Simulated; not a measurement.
Isolated molecules relaxed with PBE0-D4/def2-TZVP; ΔE leaves out vibrations. CCSD(T)/CBS is the MP2 limit (def2-TZVPP, def2-QZVPP) plus CCSD(T) − MP2 in def2-TZVPP, frozen cores. This one scheme is used for every species. Functionals use def2-TZVPP. Each species was taken in one conformer, which may not be the lowest.

`OB(Cl)CF` + `O=C/C=C\O` → `O[B-]1(Cl)OC=CC=[O+]1` + fluoromethane  (ligand exchange at a B–C bond)

| level | ΔE (kJ/mol) |
| --- | --- |
| PBE-D4 | -118.2 |
| MP2/def2-SVP | -137.5 |

(1) What does CCSD(T)/CBS give? (An estimate is asked.)

Largest T1 diagnostic among the species: 0.018.

## Answers

(1) Computed: -135.4 kJ/mol. The listed levels differ from it by 17.2, -2.1 kJ/mol.

From r2SCAN to r2SCAN0 (25 % exact exchange), in def2-TZVPP and without D4, ΔE moves by −7.5 kJ/mol. The D4 term adds −11.2 kJ/mol with B3LYP and −6.3 kJ/mol with PBE0; it sums over pairs of atoms, weighted by their polarisabilities, and B3LYP, whose exchange is more repulsive, gets the larger term. In def2-TZVPP, CCSD(T) changes the Hartree–Fock value by +9.2 kJ/mol (the triples alone add +0.3 kJ/mol) and MP2 changes it by +6.6 kJ/mol.

B3LYP here is the variant with VWN-RPA as its local correlation; programs differ in this.

CCSD(T)/CBS has its own doubt, a few kJ/mol and more with outer-core shells, so smaller differences from it don't rank the levels.

Wall times of runs on species here (5 to 12 atoms): PBE-D4/def2-TZVPP single point (4 runs), 0.7 to 2.5 s each; CCSD(T)/def2-SVP single point (4 runs), 0.25 to 11 s each; PBE0-D4/def2-TZVP relaxation (4 runs), 4.2 to 75 s each; PBE0-D4/def2-TZVP vibrational analysis (4 runs), 7.5 s to 2.8 min each. They ran on 2 to 8 threads of AMD EPYC 7B13 or Arm Neoverse V2 (where recorded). Some hosts were shared with other jobs. The program was a development build.
